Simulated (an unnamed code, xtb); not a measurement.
## C2H7InO2: which of two conformers lies lower

Structure a: `C[CH2][In]([OH])[OH]`, a singlet. Structure b: `C[CH2][In]([OH])[OH]`, a singlet. Both are isolated molecules in the gas phase, relaxed with PBE0-D4/def2-SVP.

a (Å):

```xyz
12

C    -1.6662    0.6050   -0.6388
C    -0.2136    1.0235   -0.4424
In    1.0436   -0.5416    0.3487
O     1.3584   -1.1142    2.2474
O     2.1199   -1.7473   -0.8266
H    -2.2611    1.4293   -1.0673
H    -2.1506    0.3190    0.3082
H    -1.7617   -0.2503   -1.3256
H    -0.1309    1.8853    0.2375
H     0.2512    1.3163   -1.3963
H     0.8882   -0.5780    2.8948
H     2.5997   -2.4019   -0.3056
```

b (Å):

```xyz
12

C    -1.4886    0.6105   -1.1267
C    -0.4992    1.0885   -0.0735
In    0.8609   -0.4235    0.6256
O     2.2830   -0.1000    2.0035
O     0.7994   -2.3059   -0.0705
H    -2.1553    1.4305   -1.4430
H    -2.1280   -0.2046   -0.7552
H    -0.9839    0.2344   -2.0296
H    -1.0099    1.4730    0.8238
H     0.1306    1.9119   -0.4466
H     2.8082   -0.8819    2.2059
H     1.4596   -2.8882    0.3204
```

Problem. Estimate E(b) − E(a) at the level CCSD(T)/def2-SVP + ΔMP2/def2-TZVPP.

Solution. CCSD(T)/def2-SVP + ΔMP2/def2-TZVPP gives E(b) − E(a) = −0.27 kcal/mol, slightly favouring structure b, which is too small a margin to settle the true order.

How the difference moves with the method:

| level | geometry | E(b) − E(a) (kcal/mol) | departure from the last row (kcal/mol) | job, with rough time for the two |
| --- | --- | --- | --- | --- |
| PBE0-D4/def2-SVP | PBE0-D4/def2-SVP | +0.38 | +0.66 | optimisation, 93 s |
| HF/def2-SVP | PBE0-D4/def2-SVP | +0.04 | +0.31 | part of the CCSD(T) run |
| MP2/def2-SVP | PBE0-D4/def2-SVP | +0.63 | +0.90 | part of the CCSD(T) run |
| CCSD(T)/def2-SVP | PBE0-D4/def2-SVP | +0.62 | +0.89 | single point |
| CCSD(T)/def2-SVP + ΔMP2/def2-TZVPP | PBE0-D4/def2-SVP | −0.27 |  | single point, 64 s |

The largest departure from CCSD(T)/def2-SVP + ΔMP2/def2-TZVPP is that of MP2/def2-SVP, 0.90 kcal/mol. Levels run at GFN2-xTB geometries aren't shown. The last row adds to CCSD(T) the change of the MP2 difference between the two basis sets, here −0.89 kcal/mol.

With thermal terms from frequencies at re-optimised GFN2-xTB minima (ideal gas, soft modes damped towards free rotors, one conformer each, 298.15 K, 1 atm): on the last row, ΔE + ΔZPE = −0.68, ΔH = −0.47, ΔG = −1.08 kcal/mol.

The correlated steps freeze 8 core orbitals; the filled d shell of In is correlated, in a basis made for valence electrons. Atoms past krypton carry core potentials in the def2 sets and no spin–orbit term is included. Codes used: unnamed code, xtb 6.7.1; the last row on 2 threads of Arm Neoverse V1 on a shared host.

Wall times with 12 atoms in the input: unnamed code (9 runs), 0.5 to 78 s each. They ran on 2 threads of Arm Neoverse V1. The machines were shared with other jobs. The unnamed code was a development build.
